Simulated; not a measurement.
Problem. Pa44+, 47 electrons, occupied as [Kr] 4d10 4f1 (the NIST ground configuration). Method: Dirac Kohn-Sham, LDA (Slater exchange, Perdew-Wang correlation), spin-unpolarised, spherical densities, finite nucleus; open shells are shared between the two j in proportion to 2j + 1; Fermi nuclear charge, rms radius 5.6995 fm; computed with a radial shooting solver on a logarithmic mesh with Libxc functionals. Some entries of the table are withheld. Estimate them.

orbital      occ.  eigenvalue (Ry)  <1/r> (bohr^-1)  <r> (bohr)
1s1/2           2        -8415.267              (1)     0.01389
2s1/2           2              (2)            30.28         (3)
2p1/2           2        -1628.366              (4)     0.04662
2p3/2           4        -1362.239              (5)     0.05671
3s1/2           2        -528.5569            11.10      0.1489
3p1/2           2        -504.1008            11.02      0.1399
3p3/2           4        -442.1191            8.976      0.1575
3d3/2           4        -402.9529            8.860         (6)
3d5/2           6        -390.2749            8.444         (7)
4s1/2           2        -225.8060            5.092      0.3078
4p1/2           2        -214.8465            5.009      0.3038
4p3/2           4        -195.8777            4.307      0.3322
4d3/2           4        -178.5445            4.178         (8)
4d5/2           6        -174.7454            4.034         (9)
4f5/2    0.428571        -153.7365            3.842      0.3005
4f7/2    0.571429        -152.5997            3.790      0.3039

Solution. 
(1) 1s1/2 <1/r> (bohr^-1): 120.0
(2) 2s1/2 eigenvalue (Ry): -1682.039
(3) 2s1/2 <r> (bohr): 0.05754
(4) 2p1/2 <1/r> (bohr^-1): 30.27
(5) 2p3/2 <1/r> (bohr^-1): 22.50
(6) 3d3/2 <r> (bohr): 0.1359
(7) 3d5/2 <r> (bohr): 0.1411
(8) 4d3/2 <r> (bohr): 0.3210
(9) 4d5/2 <r> (bohr): 0.3289

Run time: the calculation behind this took 0.12 s on one thread (processor not recorded).
